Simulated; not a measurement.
Species: W VII. Configuration: [Kr] 4d10 4f14 5s2 5p5 5d1 (not the ground configuration). Method: scalar-relativistic Kohn-Sham, r2SCAN, spin-polarised, spherical densities, finite nucleus; open shells are filled with parallel spins first (spin-orbit coupling, left out, can overturn this in heavy ions); meta-GGA in the generalised Kohn-Sham scheme; Fermi nuclear charge, rms radius 5.3658 fm; computed with a radial shooting solver on a logarithmic mesh with Libxc functionals.

Normalised radial functions P(r) = r R(r), r in bohr:

| r | 4f down |
|---|---|
| 0.001816 | 0.0000 |
| 0.002097 | 0.0000 |
| 0.002403 | 0.0000 |
| 0.002775 | 0.0000 |
| 0.003205 | 0.0000 |
| 0.003672 | 0.0000 |
| 0.00424 | 0.0000 |
| 0.004858 | 0.0000 |
| 0.00561 | 0.0000 |
| 0.006479 | 0.0000 |
| 0.007423 | 0.0000 |
| 0.008573 | 0.0000 |
| 0.009822 | 0.0001 |
| 0.01134 | 0.0001 |
| 0.0131 | 0.0002 |
| 0.01501 | 0.0004 |
| 0.01733 | 0.0006 |
| 0.01986 | 0.0010 |
| 0.02293 | 0.0017 |
| 0.02649 | 0.0029 |
| 0.03035 | 0.0046 |
| 0.03505 | 0.0074 |
| 0.04015 | 0.0117 |
| 0.04637 | 0.0186 |
| 0.05355 | 0.0293 |
| 0.06135 | 0.0444 |
| 0.07085 | 0.0677 |
| 0.08183 | 0.1015 |
| 0.09375 | 0.1459 |
| 0.1083 | 0.2097 |
| 0.124 | 0.2886 |
| 0.1433 | 0.3938 |
| 0.1654 | 0.5215 |
| 0.1895 | 0.6596 |
| 0.2189 | 0.8176 |
| 0.2508 | 0.9680 |
| 0.2896 | 1.1139 |
| 0.3345 | 1.2307 |
| 0.3832 | 1.2994 |
| 0.4426 | 1.3169 |
| 0.5071 | 1.2785 |
| 0.5856 | 1.1860 |
| 0.6763 | 1.0522 |
| 0.7748 | 0.9018 |
| 0.8948 | 0.7323 |
| 1.025 | 0.5751 |
| 1.184 | 0.4225 |
| 1.367 | 0.2920 |
| 1.567 | 0.1931 |
| 1.809 | 0.1151 |
| 2.073 | 0.0646 |
| 2.394 | 0.0313 |
| 2.765 | 0.0133 |
| 3.167 | 0.0051 |
| 3.658 | 0.0016 |
| 4.191 | 0.0004 |
| 4.84 | 0.0001 |

4f down: eigenvalue -112.25 eV, 0 radial nodes, <r> = 0.595 bohr, 90 % of the charge inside 0.977 bohr.

The calculation behind this needed 0.21 s (wall time) on one thread (processor not recorded).
